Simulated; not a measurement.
Cm V, 92 electrons, occupied as [Rn] 5f6. All-electron calculation, scalar-relativistic Kohn-Sham, XLYP, spin-unpolarised, spherical densities, point nucleus. Program: a radial shooting solver on a logarithmic mesh with Libxc functionals.

Radial electron density D(r) = 4 pi r^2 rho(r):

```
   r/bohr * D(r) (the largest magnitude, 185, reaches the edge; | marks zero)
 0.002112 |                  *
 0.002862 |                         *
  0.00391 |                                *
 0.005341 |                                      *
 0.007239 |                                         *
 0.009889 |                                        *
  0.01351 |                                    *
  0.01831 |                                    *
  0.02501 |                                            *
  0.03417 |                                                      *
  0.04631 |                                                      *
  0.06327 |                                             *
  0.08575 |                                                *
   0.1171 |                                                      *
     0.16 |                                       *
   0.2169 |                                   *
   0.2963 |                                      *
   0.4048 |                     *
   0.5486 |             *
   0.7495 |          *
    1.024 |     *
    1.388 |   *
    1.896 | *
    2.569 *
     3.51 *
    4.795 *
```

D(r) has 4 maxima, at r = 0.00784, 0.0398, 0.112, 0.274 bohr, and minima at 0.0161, 0.0702, 0.195 bohr, inside which lie 1.83, 10.78, 30.14 electrons.

Time and hardware: the run behind this took 0.18 s (wall time) on one thread (processor not recorded).
